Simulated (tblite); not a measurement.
5-methylthiophene-2-thiol, C5H6S2.
SMILES with atom numbers: `[CH3:1][c:2]1[cH:3][cH:4][c:5]([SH:6])[s:7]1` (hydrogens: H8, H9, H10 on C1; H11 on C3; H12 on C4; H13 on S6)

Computed with GFN2-xTB (tblite), gas phase: Langevin dynamics at 200 K from the optimised GFN2-xTB geometry, time step 0.5 fs, friction 0.01 fs⁻¹, 2000 steps. The instantaneous temperature is 2·E(kin)/(3Nk) with all 3N coordinates.

| t (fs) | T (K) | E(pot) above start (eV) | C1–C2 (Å) | C2–C3 (Å) | C3–C4 (Å) | C4–C5 (Å) | C5–S6 (Å) | C1–H8 (Å) |
| --- | --- | --- | --- | --- | --- | --- | --- | --- |
| 0 | 167 | 0.000 | 1.486 | 1.357 | 1.414 | 1.359 | 1.758 | 1.089 |
| 50 | 111 | 0.292 | 1.480 | 1.387 | 1.391 | 1.365 | 1.733 | 1.106 |
| 100 | 169 | 0.135 | 1.489 | 1.357 | 1.398 | 1.359 | 1.739 | 1.102 |
| 150 | 166 | 0.326 | 1.497 | 1.373 | 1.446 | 1.360 | 1.725 | 1.061 |
| 200 | 209 | 0.202 | 1.468 | 1.348 | 1.416 | 1.378 | 1.760 | 1.104 |
| 250 | 177 | 0.230 | 1.463 | 1.350 | 1.417 | 1.363 | 1.757 | 1.098 |
| 300 | 113 | 0.319 | 1.512 | 1.379 | 1.426 | 1.379 | 1.815 | 1.080 |
| 350 | 205 | 0.183 | 1.467 | 1.383 | 1.413 | 1.366 | 1.757 | 1.108 |
| 400 | 223 | 0.240 | 1.497 | 1.332 | 1.425 | 1.353 | 1.783 | 1.080 |
| 450 | 259 | 0.240 | 1.495 | 1.353 | 1.435 | 1.339 | 1.754 | 1.061 |
| 500 | 209 | 0.206 | 1.485 | 1.342 | 1.423 | 1.354 | 1.749 | 1.113 |
| 550 | 225 | 0.318 | 1.487 | 1.376 | 1.443 | 1.402 | 1.764 | 1.100 |
| 600 | 220 | 0.366 | 1.483 | 1.377 | 1.406 | 1.386 | 1.708 | 1.069 |
| 650 | 192 | 0.278 | 1.511 | 1.369 | 1.403 | 1.360 | 1.742 | 1.116 |
| 700 | 237 | 0.350 | 1.442 | 1.320 | 1.441 | 1.341 | 1.778 | 1.082 |
| 750 | 307 | 0.324 | 1.460 | 1.383 | 1.406 | 1.333 | 1.752 | 1.133 |
| 800 | 176 | 0.362 | 1.504 | 1.350 | 1.405 | 1.393 | 1.782 | 1.062 |
| 850 | 266 | 0.268 | 1.477 | 1.389 | 1.407 | 1.371 | 1.727 | 1.113 |
| 900 | 258 | 0.339 | 1.464 | 1.373 | 1.410 | 1.366 | 1.791 | 1.071 |
| 950 | 234 | 0.353 | 1.516 | 1.326 | 1.412 | 1.355 | 1.765 | 1.136 |
| 1000 | 244 | 0.329 | 1.517 | 1.357 | 1.415 | 1.341 | 1.793 | 1.052 |

**Question.** From 500 fs on, how do temperature and potential energy compare with equipartition?

**Answer.** The mean temperature of these 11 frames is 234 K against the target 200 K, and the mean potential energy 0.32 eV against 33 × kT/2 = 0.28 eV for 33 classical harmonic modes. For 13 atoms in a canonical ensemble the temperature itself scatters by T·√(2/(3N)) = 45 K; here its standard deviation is 35 K. The whole run lasts only 10 friction times of 100 fs, so these averages carry a wide statistical error.

**Question.** What are the kinetic and total energies of the listed frame with the highest potential energy?

**Answer.** The one at 600 fs, 0.366 eV above the start. Its kinetic energy is 3NkT/2 = 0.370 eV at 220 K, so the sum is 0.74 eV; over the listed frames the sum runs from 0.28 to 0.84 eV, since the thermostat adds and removes energy.

**Question.** How much do the listed bonds fluctuate from 500 fs on?

**Answer.** 
| bond | at the start (Å) | mean (Å) | standard deviation (Å) |
| --- | --- | --- | --- |
| C1–C2 | 1.486 | 1.486 | 0.023 |
| C2–C3 | 1.357 | 1.360 | 0.022 |
| C3–C4 | 1.414 | 1.416 | 0.014 |
| C4–C5 | 1.359 | 1.364 | 0.021 |
| C5–S6 | 1.758 | 1.759 | 0.026 |
| C1–H8 | 1.089 | 1.095 | 0.028 |

The motion is classical and holds no zero-point motion.

What follows is the cost of the whole dynamics run. Hardware: one thread, Intel Xeon Platinum 8375C at 2.90 GHz (x86_64), no GPU, shared host with 128 logical CPUs at a one-minute load of 42. Cost: 14 s wall, 0.18 GiB resident at most.
